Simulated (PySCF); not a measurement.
# NMR data sheet: C₄H₁₃NO₂Si₂

```yaml
Formula: C4H13NO2Si2
SMILES: C[SiH2]O[Si@@H](O)[C@H]1CCN1
InChI: InChI=1S/C4H13NO2Si2/c1-8-7-9(6)4-2-3-5-4/h4-6,9H,2-3,8H2,1H3/t4-,9+/m0/s1
Point_group_of_the_computed_structure: C1
Degrees_of_unsaturation: 1
Carbon_signals: 4
Proton_signals: 11
```

Structure with atom numbers: `[CH3:1][SiH2:2][O:3][Si@@H:4]([OH:5])[C@H:6]1[CH2:7][CH2:8][NH:9]1`. Each H is labelled by its parent atom. Ha(C7), Ha(C8) are cis to Si4 on the ring; Ha(Si2) is pro-R; Hb(Si2) is pro-S; Hb(C7), Hb(C8) are trans to Si4 on the ring.

- σ from GIAO-PBE0/pcSseg-1
- structure optimised with GFN2-xTB
- program: PySCF 2.14
- one computed conformer, no solvent, averaged over atoms made equivalent by symmetry, fast rotation or ring inversion, relativity neglected

δ = σ(ref) − σ, references computed at the same level: TMS for ¹H (31.72 ppm), ¹³C (186.93 ppm), ²⁹Si (349.16 ppm); ¹⁵N (267.73 ppm) vs NH3; ¹⁷O (336.08 ppm) against H2O.

| carbon | δC, type | δH (multiplicity) | HMBC from (2–3 bonds) | span of the C tensor (ppm) |
| --- | --- | --- | --- | --- |
| C1 | 0.3, CH3 | 0.37 (m) | Ha(Si2), Hb(Si2) | 23 |
| C6 | 51.0, CH | 3.44 (m) | H(Si4), Ha(C8), Hb(C8), Hb(C7), Ha(C7) | 51 |
| C7 | 21.5, CH2 | Hb(C7) 2.70 (m); Ha(C7) 1.94 (m) | H(Si4), Ha(C8), Hb(C8), H(C6) | 32 |
| C8 | 49.7, CH2 | Hb(C8) 3.61 (m); Ha(C8) 3.76 (m) | H(C6), Hb(C7), Ha(C7) | 58 |

Other nuclei:
```
  atoms  nucleus                             environment  δ (ppm)  σ (ppm)
Ha(Si2)       ¹H    hydrogen on a silicon bonded to C, O     5.23    26.48
Hb(Si2)       ¹H    hydrogen on a silicon bonded to C, O     5.14    26.57
 H(Si4)       ¹H  hydrogen on a silicon bonded to C, 2 O     4.67    27.05
  H(O5)       ¹H      hydrogen on an oxygen bonded to Si     1.66    30.06
  H(N9)       ¹H           hydrogen on an amine nitrogen     0.66    31.05
    Si2     ²⁹Si             silicon bonded to C, O, 2 H    -20.9    370.1
    Si4     ²⁹Si             silicon bonded to C, 2 O, H    -36.9    386.1
     N9      ¹⁵N                          amine nitrogen     27.7    240.0
     O3      ¹⁷O                   oxygen bonded to 2 Si     65.2    270.9
     O5      ¹⁷O                  oxygen bonded to Si, H     51.3    284.8
```

1. Carbon types of the structure: 1 × CH, 2 × CH2, 1 × CH3, leaving 5 H on heteroatoms.
2. δC 21.5: sp3 CH2 in a ring; a saturated carbon with 2 carbon neighbours and no heteroatom attached.
3. δC 0.3: methyl carbon bonded to Si; an electropositive neighbour leaves it electron-rich and shielded.
4. δH 3.44: hydrogen on an sp3 CH bonded to N and Si; its carbon carries N, which withdraws density.
5. δH 1.66: hydrogen on an oxygen bonded to Si; exchangeable, gas-phase position.
6. δH 0.66: hydrogen on an amine nitrogen; exchangeable, gas-phase position.

OH and NH positions are those of a molecule without intermolecular hydrogen bonds; in solution they move with solvent, concentration and temperature, and exchange usually removes their couplings. Shifts are as computed. Against solution values, carbons near 30 ppm lie about +3 ppm off and those near 130 ppm about +5 ppm. Of 1309 compounds with measured shifts, 239 miss one by over three times the rms of a fit or turn the order of signals round; such compounds aren't used in these exercises. Experimental scales use liquid or dissolved standards, which lie at an offset from isolated NH3 (liquid NH3: subtract about 20 ppm) and H2O (liquid H2O: subtract about 36 ppm). No couplings were computed; multiplicities are counted from neighbouring protons, with m where these are inequivalent, close in shift, in a saturated or five-membered ring or joined by F or P, and br s for small geminal =CH2 splittings.

Timing: the PBE0/pcSseg-1 NMR shielding run behind this (22 atoms in its input) took 94 s (wall time) on one thread of Intel Xeon at 2.7 GHz, with a peak memory of 1.1 GiB. The host was shared, so the time is rough.
